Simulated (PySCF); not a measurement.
Here is a job for PySCF.
```python
from pyscf import gto, scf, mcscf
import numpy

mol = gto.Mole()
mol.atom = '''
    O    -1.205416   -0.487227    0.020927
    S    -0.130737    0.467574    0.000336
    F     1.303903   -0.398151   -0.019199
'''
mol.basis = 'cc-pvdz'
mol.charge = 0
mol.spin = 1
mol.verbose = 4
mol.build()

mf = scf.ROHF(mol)
mf.kernel()
mc = mcscf.CASSCF(mf, 4, 5)
mc.fix_spin_(ss=0.75)
mc.kernel()
occ = numpy.linalg.eigvalsh(mc.fcisolver.make_rdm1(mc.ci, mc.ncas, mc.nelecas))[::-1]
ss = mc.fcisolver.spin_square(mc.ci, mc.ncas, mc.nelecas)[0]
print('natural occupations', occ.round(4), ' <S^2>', round(ss, 4))
```

**Question.** Give the SCF-reference Mulliken (on the basis functions themselves) charges in atom order from the ROHF/cc-pVDZ step that precedes the CASSCF.

**Answer.** O1 -0.42, S2 0.86, F3 -0.44

**Question.** What is the computed nuclear repulsion energy at this geometry?

**Answer.** 107.7589 Eh

The nuclear repulsion depends on the geometry alone. The charges belong to the state on which the SCF converged, which isn't shown to be the lowest.

**Question.** Roughly what does it cost on one core?

**Answer.** about 12 core-seconds (a rough figure).
